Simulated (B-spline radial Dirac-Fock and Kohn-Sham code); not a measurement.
Z = 93 (neptunium), transition energy 42 keV. The computed values come from a radial atomic solver: a Dirac-Hartree-Slater potential of the neutral atom with a Latter tail (no hole, which puts coefficients of high multipoles low close above an edge), finite nucleus with surface currents. The K shell is not open to conversion at this energy. Subshells that would emit electrons below 1 keV are left out.

Question: A pure transition shows α(L) = 686, L1/L2 = 0.0344 and L1/L3 = 0.0393. What is its multipolarity?
A. M4
B. E4
C. M1
D. E3
E. E1
F. M2
G. M3
H. E2

Answer: H. For comparison, α(L), L1/L2, L1/L3 are E1 0.953, 0.800, 0.715; E3 35700, 0.0211, 0.0254; E4 743000, 0.0149, 0.0165; M1 49.8, 8.21, 166; M2 2800, 15.6, 2.13; M3 187000, 17.5, 0.180; M4 6.73e+06, 16.2, 0.0460.
